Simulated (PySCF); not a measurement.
Numbering as in the mapped SMILES `[cH:1]1[cH:2][cH:3][n:4]2[cH:5][cH:6][n:7][c:8]2[cH:9]1`. Each H is labelled by its parent atom.

GIAO PBE0/pcSseg-1 shifts (PySCF, gas phase, non-relativistic, equivalent atoms averaged), each against references optimised in the same way as the molecule (TMS, NH3).

On the GFN2-xTB geometry: C8 149.4, C6 141.9, C3 128.6, C1 127.6, C9 125.6, C2 117.8, C5 113.6, N7 286.4, N4 233.2, H(C3) 8.38, H(C9) 7.98, H(C6) 7.94, H(C5) 7.60, H(C1) 7.39, H(C2) 7.05 ppm.

Question: What changes on the PBE0-D3(BJ)/def2-SVP geometry?

Answer: 
```csv
atoms,δ (ppm),change
C8,148.2,-1.2
C6,141.0,-0.9
C3,129.2,+0.6
C1,127.1,-0.5
C9,125.3,-0.3
C2,117.1,-0.7
C5,114.7,+1.1
N7,284.6,-1.8
N4,236.0,+2.8
H(C3),8.16,-0.22
H(C9),7.75,-0.23
H(C6),7.75,-0.19
H(C5),7.56,-0.04
H(C1),7.19,-0.20
H(C2),6.82,-0.23
```

Bonds between heavy atoms that differ most (equivalent bonds averaged): C3–N4 1.353 → 1.367 Å, N4–C5 1.358 → 1.372 Å, C8–C9 1.402 → 1.413 Å, C1–C2 1.412 → 1.422 Å, C6–N7 1.345 → 1.353 Å. Mean change of bonds to hydrogen: C–H +0.014 Å.

Timing: of two timed runs behind this (PBE0/pcSseg-1 NMR shielding; inputs of 15 atoms), the shorter needed 23 s of wall time and the longer 32 s, on one thread (processor not recorded).
